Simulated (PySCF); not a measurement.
# Atomic charges by several schemes

Species: (Me2Al-mu-PSiH3)2, C4H24Al2P2Si4.
Geometry (PBE0-D3(BJ)/def2-SVP, Å), atoms numbered from 1 in this order:
```xyz
36
C4H24Al2P2Si4 angstrom
Al    -0.513    0.177    1.712
C      0.915    0.745    2.936
C     -2.367   -0.212    2.234
P      0.355   -1.608    0.264
Si     2.198   -2.625    1.022
Si    -1.164   -3.193   -0.169
Al     0.703   -0.108   -1.649
C      2.613    0.342   -1.755
C     -0.425   -0.653   -3.163
P     -0.449    1.594   -0.298
Si     0.689    3.504   -0.044
Si    -2.486    2.103   -1.069
H      1.868    0.936    2.414
H      0.641    1.670    3.471
H      1.110   -0.025    3.702
H     -2.401   -1.052    2.948
H     -2.831    0.656    2.732
H     -3.005   -0.482    1.376
H      1.885   -3.425    2.245
H      3.188   -1.562    1.358
H      2.762   -3.532   -0.022
H     -1.462   -3.980    1.065
H     -2.400   -2.502   -0.641
H     -0.666   -4.117   -1.232
H      2.792    1.166   -2.468
H      3.026    0.652   -0.781
H      3.202   -0.523   -2.103
H     -0.472    0.140   -3.929
H     -0.019   -1.554   -3.655
H     -1.461   -0.882   -2.865
H      0.005    4.393    0.942
H      0.807    4.218   -1.350
H      2.047    3.145    0.458
H     -3.217    0.816   -1.260
H     -2.388    2.823   -2.373
H     -3.220    2.957   -0.088
```

Density: PBE0/pcSseg-1 (pcSseg-2 on Al) (PySCF); schemes: Mulliken, IAO, Hirshfeld and ESP-fitted. One conformer (not necessarily the lowest) at the PBE0-D3(BJ)/def2-SVP geometry, without solvent, vibrations or thermal averaging.

Atoms with like bonding are taken together and averaged. For which atoms does the sign change between the 4 schemes (beyond +0.03 e in one, beyond −0.03 e in another)?

For none.

At which atom do the 4 schemes differ most?

At P4/P10: from -0.911 (Mulliken) to -0.100 e (Hirshfeld), 0.811 e apart.

Do the Mulliken, IAO, Hirshfeld and ESP-fitted schemes agree on where the charge is highest?

All schemes agree: Mulliken Al1/Al7 (+0.848); IAO Al1/Al7 (+0.753); Hirshfeld Al1/Al7 (+0.360); ESP-fitted Al1/Al7 (+0.925).

Tabulate the Mulliken, IAO, Hirshfeld and ESP-fitted charges.

In e; atoms taken as equivalent share a row and are averaged (×n: the atom named and its like, n in all):

```json
{"atom": "Al1/Al7", "environment": "aluminium bonded to 2 C and 2 P", "Mulliken": "+0.848", "IAO": "+0.753", "Hirshfeld": "+0.360", "ESP-fitted": "+0.925"}
{"atom": "C2/C3/C8/C9", "environment": "carbon bonded to Al and 3 H", "Mulliken": "-0.671", "IAO": "-0.784", "Hirshfeld": "-0.284", "ESP-fitted": "-0.837"}
{"atom": "P4/P10", "environment": "phosphorus bonded to 2 Al and 2 Si", "Mulliken": "-0.911", "IAO": "-0.351", "Hirshfeld": "-0.100", "ESP-fitted": "-0.473"}
{"atom": "Si5/Si6/Si11/Si12", "environment": "silicon bonded to P and 3 H", "Mulliken": "+0.401", "IAO": "+0.431", "Hirshfeld": "+0.272", "ESP-fitted": "+0.278"}
{"atom": "H13 (×12)", "environment": "hydrogen on C2", "Mulliken": "+0.147", "IAO": "+0.144", "Hirshfeld": "+0.026", "ESP-fitted": "+0.163"}
{"atom": "H19 (×12)", "environment": "hydrogen on Si5", "Mulliken": "-0.047", "IAO": "-0.093", "Hirshfeld": "-0.066", "ESP-fitted": "-0.052"}
```

Mean size of the charges over all atoms: Mulliken 0.282 e, IAO 0.275 e, ESP-fitted 0.274 e, Hirshfeld 0.118 e. Each set sums to the total charge, 0, to within 0.001 e. The Mulliken scheme counts on each atom the diagonal of the density matrix times the overlap matrix over that atom's basis functions.

Some averages cover members that differ in this geometry: C2/C3/C8/C9, ESP-fitted -0.868 to -0.796; H13 (×12), ESP-fitted +0.145 to +0.176 e.

How many electrons does the Mulliken scheme count on C3?

Its own charge is -0.671 e, so Z − q = 6.671.

How closely do the schemes follow one another over all atoms?

Correlation coefficient and root-mean-square difference: IAO with ESP-fitted 0.98, 0.079 e; IAO with Hirshfeld 0.96, 0.218 e; Mulliken with ESP-fitted 0.95, 0.126 e; Mulliken with IAO 0.94, 0.142 e; Hirshfeld with ESP-fitted 0.91, 0.257 e; Mulliken with Hirshfeld 0.88, 0.271 e.

Sum the charges by element.

```csv
element,atoms,Mulliken,IAO,Hirshfeld,ESP-fitted
Al,2,+1.696,+1.506,+0.721,+1.851
C,4,-2.684,-3.135,-1.136,-3.348
P,2,-1.823,-0.701,-0.199,-0.947
Si,4,+1.606,+1.722,+1.086,+1.112
H,24,+1.205,+0.609,-0.472,+1.333
```

The PBE0/pcSseg-1 Al:pcSseg-2 NMR shielding run behind this (36 atoms in its input) took 2.4 min of wall time on 2 threads of Intel Xeon 6975P-C, with a peak memory of 4.3 GiB. The host was shared with other jobs.
